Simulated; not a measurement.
Correlation energies from several functionals, in hartree. Species: Os40+ [Kr]; Fr [Rn] 7s1; O4+ [He] 2s2; Mo+ [Kr] 4d5. All-electron calculation, non-relativistic Kohn-Sham, r2SCAN, spin-polarised, spherical densities, point nucleus; meta-GGA in the generalised Kohn-Sham scheme. Program: a radial shooting solver on a logarithmic mesh with Libxc functionals. Every spin shell is full or empty, so the densities are truly spherical. Functionals are evaluated on that one density, not self-consistently.

functional    Os40+       Fr        O4+      Mo+
PW92        -4.4119  -9.0772   -0.30769  -3.7995
VWN5        -4.4274  -9.1130   -0.30911  -3.8171
Chachiyo    -4.3803  -8.9806   -0.30176  -3.7433
PW91        -2.3737  -5.7571   -0.11725  -2.2497
AM05        -4.1069  -8.5635   -0.27006  -3.5290
OP (B88)    -2.0046  -4.6123   -0.13406  -1.9320
TPSS        -2.1074  -5.3660   -0.10304  -2.0759
r2SCAN      -2.1318  -5.4138   -0.10285  -2.0857
Tao-Mo      -2.0340  -5.2502  -0.079463  -1.9950

Cost: 4 timed runs behind this took 0.22 to 0.57 s of wall time each, on one thread (processor not recorded).
